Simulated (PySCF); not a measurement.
## Finite-field polarisability of Zr⁺ (zirconium, charge +1)

[Kr] 4d2 5s1, high-spin 4F determinant. Calculation: PySCF 2.14, in x2c-TZVPPall with one added diffuse shell each of s, p, d, f type (9s7p7d3f1g, 95 functions); scalar relativity by spin-free X2C-1e. Frozen: [Kr]. Energy changes in a uniform field (μhartree):

| axis | F (au) | HF | MP2 | CCSD | CCSD(T) |
| --- | --- | --- | --- | --- | --- |
| x | 0.0016 | -98.655 | -93.615 | -93.733 | -93.711 |
| x | 0.0032 | -394.795 | -374.731 | -375.289 | -375.217 |
| y | 0.0016 | -98.655 | -93.615 | -93.733 | -93.711 |
| y | 0.0032 | -394.795 | -374.731 | -375.289 | -375.217 |
| z | 0.0016 | -98.619 | -93.577 | -93.688 | -93.666 |
| z | 0.0032 | -394.230 | -374.132 | -374.564 | -374.473 |

Q: Derive α along x at CCSD(T) from the two fields.

A: With ΔE = −αF²/2 − γF⁴/24, α = −(16 ΔE(F) − ΔE(2F))/(6F²) = 73.19 bohr³.

Q: And the mean polarisability at each level?

A: HF 77.06, MP2 73.12, CCSD 73.21, CCSD(T) 73.19 bohr³.
